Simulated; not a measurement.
Reactions of C2H8O2Si2 (`C=C[SiH2][SiH](O)O`).

Calculated with an electronic-structure code (gas phase, PBE0-D4/def2-TZVP geometries, no zero-point term in ΔE). CCSD(T)/CBS adds triple-zeta CCSD(T) − MP2 to the extrapolated MP2 energy (def2 sets, frozen cores). This one scheme is used for every species, atoms too. Functionals use def2-TZVPP. Open shells (•) are unrestricted, without spin–orbit coupling. Spin–orbit coupling would lower the free atoms: a little for C, O, Si. One conformer a species, not always the lowest.

```csv
reaction,PBE-D4 (kJ/mol)
`C=C[SiH2][SiH](O)O` → `O[Si@H]1C[Si@@H](O)C1`,-116
`C=C[SiH2][SiH](O)O` + `[SiH3]S[SiH2]S` → `O[SiH](O)S[SiH3]` + `C=C[SiH2][SiH2]S`,-23
`C=C[SiH2][SiH](O)O` + `F[SiH](F)S` → `C=C[SiH2]S[SiH](F)F` + `O[SiH2]O`,-71
`C=C[SiH2][SiH](O)O` + `O[Si](O)(F)F` → `O[SiH](O)O[Si](O)(F)F` + `C=C[SiH3]`,-130
`C=C[SiH2][SiH](O)O` + CH₄ → `C[SiH2][SiH](O)O` + `C=C`,15
`C=C[SiH2][SiH](O)O` → `C=C[SiH2]O` + `O[SiH]`,203
`C=C[SiH2][SiH](O)O` → 2 C• + 8 H• + 2 O• + 2 Si•,5343
`C=C[SiH2][SiH](O)O` → `C=C[SiH3]` + `O[Si]O`,122
`C=C[SiH2][SiH](O)O` + `NC=O` → `C=C[SiH2]N` + `O=C[SiH](O)O`,25
`C=C[SiH2][SiH](O)O` + `[AlH2][SH]` → `C=C[SiH2][S][AlH2]` + `O[SiH2]O`,-66
```

**Question.** Give the CCSD(T)/CBS values in the same order. (Estimate.)

**Answer.** The calculation gave: -118, -24, -85, -158, 11, 194, 5300, 119, -11, -81 kJ/mol.

Largest T1 diagnostic: 0.016, for `O[SiH]`.

Wall-clock times of runs on species here (4 to 14 atoms): PBE-D4/def2-TZVPP single point (22 runs), 0.3 to 6 s each on 2 to 4 threads, plus one NVIDIA H100 GPU for 5 of the runs; PBE0-D4/def2-TZVP vibrational analysis (14 runs), 1.7 s to 5.3 min each on 2 to 4 threads. They ran on various AMD EPYC, Arm Neoverse and Intel Xeon processors (where recorded). Some hosts and some GPUs were shared, and the program was a development build.
